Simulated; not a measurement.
Relaxations of different proposals for one formula. Ge2Se3. Multiplicity 1 throughout.

Calculation: B3LYP (VWN5)-D3(BJ)/def2-TZVP, restricted.

```tsv
	start	first stationary point	final structure	point group	ΔE (kcal/mol)
A	square pyramid, atoms in the order Se-Se-Ge-Ge-Se	not tested	ring Ge-Se-Ge-Se-Se with no Ge–Ge bond; planar, 5 bonds (2 Ge with 2 neighbours, 3 Se with 2 neighbours)	C2v	0.0
B	trigonal bipyramid, atoms in the order Ge-Se-Se-Ge-Se	not tested	unit of GeSe2 + GeSe held by a long Ge···Se bond of 3.36 Å	Cs	33.3
C	trigonal bipyramid, atoms in the order Se-Ge-Se-Ge-Se	not tested	three-dimensional, 6 bonds (1 Ge with 2 neighbours, 1 Ge with 3 neighbours, 2 Se with 2 neighbours, 1 Se with 3 neighbours) [Ge]1[Se][Ge]2[Se][Se]12	C1	9.4
D	trapezoid, atoms in the order Se-Se-Ge-Se-Ge	minimum	three-dimensional, 6 bonds (1 Ge with 2 neighbours, 1 Ge with 3 neighbours, 2 Se with 2 neighbours, 1 Se with 3 neighbours) [Ge]1[Se][Ge]2[Se][Se]12	C1	9.4
E	planar ring, atoms in the order Ge-Se-Se-Se-Ge	minimum	network as at the start; planar, 5 bonds (2 Ge with 2 neighbours, 3 Se with 2 neighbours)	C2v	36.7
F	planar ring, atoms in the order Ge-Se-Se-Se-Ge	minimum	network as at the start; planar, 5 bonds (2 Ge with 2 neighbours, 3 Se with 2 neighbours)	C2v	36.7
G	linear chain, atoms in the order Ge-Se-Se-Se-Ge	first-order saddle (D∞h; mode on Se)	complex of GeSe2 + GeSe (closest contact Se···Se 3.2 Å), kept linear by symmetry; a soft pair of bends at 11i cm⁻¹ was not followed	C∞v	78.3
```

A symmetric start tends to keep its symmetry and may stop on a saddle point; such points were followed down their imaginary modes. ΔE is the electronic energy of the final structure above the lowest one found. Bonds are judged by distance (1.2 times the sum of covalent radii, 1.32 for bridging hydrogen, 1.5 where pieces are held stiffly; atoms across a flat four-ring of two O, N, S or halogen bridges, and doubly bridged s-block atoms, are not joined). An optimiser finds the nearest stationary point, so a lower structure may exist.
The multiplicity was held at 1; other spin states were not compared, and one may lie lower.
D: The run left the plane of its flat start without a push: numerical noise or an electronic solution of lower symmetry broke it.
